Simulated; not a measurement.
Reactions of `CCCCCCCC#N`.

Calculated with an electronic-structure code (gas phase, PBE0-D4/def2-TZVP geometries, no zero-point term in ΔE). CCSD(T)/CBS adds triple-zeta CCSD(T) − MP2 to the extrapolated MP2 energy (def2 sets, frozen cores). This one scheme is used for every species. For Se outer-core shells are correlated without core-valence functions, which leaves a few kJ/mol of doubt a bond. Scalar relativity is left out up to krypton. Each species was taken in one conformer, which may not be the lowest.

```csv
reaction,CCSD(T)/CBS(def2) (eV)
`CCCCCCCC#N` + `CCCCO` → `CCCCCCCCCCO` + acetonitrile,0.05
`CCCCCCCC#N` + NH₃ → `N#CN` + `CCCCCCC`,?
`CCCCCCCC#N` + H₂O → `N#CO` + `CCCCCCC`,?
`CCCCCCCC#N` + ethanol → `CCCOCC` + `CCCCC#N`,0.31
`CCCCCCCC#N` + `C#CC` → `C#CCCCCC` + `CCCC#N`,0.00
`CCCCCCCC#N` + NH₃ → `CCCCN` + `CCCC#N`,?
`CCCCCCCC#N` + `CCCCCCC` → `CCCCCCCCCC#N` + `CCCCC`,0.20
`CCCCCCCC#N` + H₂S → `CCCCCCCS` + `C#N`,0.48
`CCCCCCCC#N` + `CCC#N` → `N#CCCCCC#N` + `CCCCC`,0.01
`CCCCCCCC#N` + H₂Se → `N#CC[SeH]` + `CCCCCC`,0.31
```

Problem. Fill in the missing values. (Best estimate.)

Solution. The calculation gave: `CCCCCCCC#N` + NH₃ → `N#CN` + `CCCCCCC`: +0.48 eV; `CCCCCCCC#N` + H₂O → `N#CO` + `CCCCCCC`: +0.95 eV; `CCCCCCCC#N` + NH₃ → `CCCCN` + `CCCC#N`: +0.40 eV.

Largest T1 diagnostic: 0.014, for `N#CO`.

Wall times of runs on species here: PBE0-D4/def2-TZVP vibrational analysis (16 runs), 0.8 s to 3.7 min each. They ran on 2 to 4 threads of various AMD EPYC, Arm Neoverse and Intel Xeon processors (where recorded), plus one NVIDIA H100 GPU for 2 of the runs. Some shared hosts and GPUs; development build.
